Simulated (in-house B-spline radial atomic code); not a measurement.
RPA and G0W0 for Bh, [Rn] 5f14 6d5 7s2, highest spin, as one setting changes: the highest l of the empty states. Start: Hartree-Fock. A dash marks a level of low quasi-particle weight. Computed with an all-electron radial atomic-structure program (B-spline basis): all electrons, scalar-relativistic (spin-free one-electron X2C), finite nucleus, each spin shell either full or empty, empty states to the listed l with an (l + 1/2)⁻⁴ tail; G0W0 by contour deformation at full frequency.

Without the two-electron picture change, the correlation of inner shells comes somewhat too large for so heavy an element.

| highest l of the empty states | RPA summed (Eh) | RPA extrapolated (Eh) | G0W0 level (eV) |
| --- | --- | --- | --- |
| 5 | -8.0906 | -9.7986 | 7s down -8.529 |
| 6 | -8.7336 | -9.8379 | 7s down -8.518 |
| 7 | -9.0857 | -9.8052 | 7s down -8.518 |
| 8 | ? | ? | ? |
| 9 | -9.4137 | -9.7452 | 7s down -8.513 |
| 10 | ? | ? | ? |
| 11 | -9.5391 | -9.7035 | 7s down -8.511 |

**Question.** What belongs in the row for 10?

**Answer.** RPA summed (Eh): -9.4902; RPA extrapolated (Eh): -9.7219; G0W0 level (eV): 7s down -8.511.

**Question.** What belongs in the row for 8?

**Answer.** RPA summed (Eh): -9.2911; RPA extrapolated (Eh): -9.7783; G0W0 level (eV): 7s down -8.515.

Time and hardware: 7 timed runs behind this took 11 to 22 s of wall time each (median 17 s), on one thread (processor not recorded).
